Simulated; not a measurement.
Relaxation path of [H11Si5]+ (intended: bonds 11 H–Si, 4 Si–Si) (torsions set: Si3-Si2-Si4-H11 = 120 deg, Si3-Si2-Si5-H14 = 180 deg). Method: B3LYP (VWN5)/def2-TZVP, restricted.

```xyz
16

Si    -1.1271    -0.0234     2.0147
Si     0.0278    -0.0187    -0.0147
Si    -0.0354     2.2872    -0.6938
Si    -1.2352    -1.4299    -1.5042
Si     2.2219    -0.8441     0.5276
H     -0.8069     0.6531     3.2814
H     -2.3784    -0.6871     2.4089
H      0.6068     3.1260     0.3133
H      0.6532     2.3930    -1.9753
H     -1.4404     2.6699    -0.8269
H     -0.3156    -2.4139    -2.0645
H     -2.3118    -2.0885    -0.7719
H     -1.7998    -0.6013    -2.5671
H      2.1198    -2.2490     0.9219
H      3.0509    -0.7258    -0.6675
H      2.7698    -0.0474     1.6183
```
Charge +1, spin multiplicity 1.

Energy above the end point at the optimiser's evaluations (trial steps that it rejected included):

(evaluation, kcal/mol): (1, 16.48); (3, 12.93); (4, 12.77); (6, 12.54); (7, 12.43); (9, 12.03); (11, 11.68); (12, 11.50); (14, 11.14); (16, 10.77); (17, 10.61); (19, 9.44); (20, 8.80); (22, 6.27); (24, 4.16); (25, 1.47); (27, 0.85); (29, 0.72); (30, 0.67); (32, 0.57); (33, 0.51); (35, 0.35); (37, 0.96); (38, 0.09); (40, 0.06); (42, 0.02); (43, 0.02); (45, 0.00); (46, 0.00); (48, 0.00)

Distances along the way (Å):

| evaluation | Si2–Si3 | Si1–Si3 | Si2–H9 |
|---|---|---|---|
| 1 | 2.40 | 3.72 | 3.17 |
| 10 | 2.45 | 3.28 | 3.04 |
| 19 | 2.96 | 2.44 | 2.72 |
| 29 | 2.72 | 2.32 | 1.69 |
| 38 | 2.72 | 2.32 | 1.69 |
| 48 | 2.72 | 2.32 | 1.69 |

Outcome: it rearranges (lost Si2–Si3; formed Si1–Si3, Si2–H9); minimum (Cs).
